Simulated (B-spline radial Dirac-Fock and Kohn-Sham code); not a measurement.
## Successive ionisation energies of dubnium: Dirac-Fock against NIST

Model: multi-electron Dirac-Fock with separately optimised hole states, Breit and Lamb-shift corrections added in first order. Program: a radial finite-basis atomic code. Each value is the difference of the configuration-average energies of two neighbouring ions in their tabulated ground configurations. Correlation energy is missing from these numbers. NIST's values refer to the lowest levels; many for high charge states are themselves semi-empirical or theoretical. Where a p, d or f shell is open in either ion the computed value averages over both j values and all terms, while the table refers to the lowest levels; that difference holds spin-orbit splitting (largest in heavy or highly charged ions), term energies where several electrons share open shells, and correlation, and it can reach 10 % or more.

```
  ion      configuration  computed (eV)   NIST (eV)         kind  NIST − computed (eV)
   Db  [Rn] 5f14 6d3 7s2           5.43   6.8 ± 0.5  theoretical                 +1.37
  Db⁺  [Rn] 5f14 6d2 7s2          14.96    14 ± 1.6  theoretical                 -0.96
 Db²⁺  [Rn] 5f14 6d2 7s1          22.94  23.1 ± 1.6  theoretical                 +0.16
 Db³⁺      [Rn] 5f14 6d2          31.46    33 ± 1.7  theoretical                 +1.54
 Db⁴⁺      [Rn] 5f14 6d1          42.75    43 ± 1.9  theoretical                 +0.25
Db²⁷⁺     [Xe] 4f14 5d10          847.0     838 ± 4  theoretical                 -9.04
Db²⁸⁺      [Xe] 4f14 5d9          883.6     872 ± 4  theoretical                -11.61
Db²⁹⁺      [Xe] 4f14 5d8          920.6     908 ± 4  theoretical                -12.57
Db³⁰⁺      [Xe] 4f14 5d7          957.9     948 ± 4  theoretical                 -9.92
```
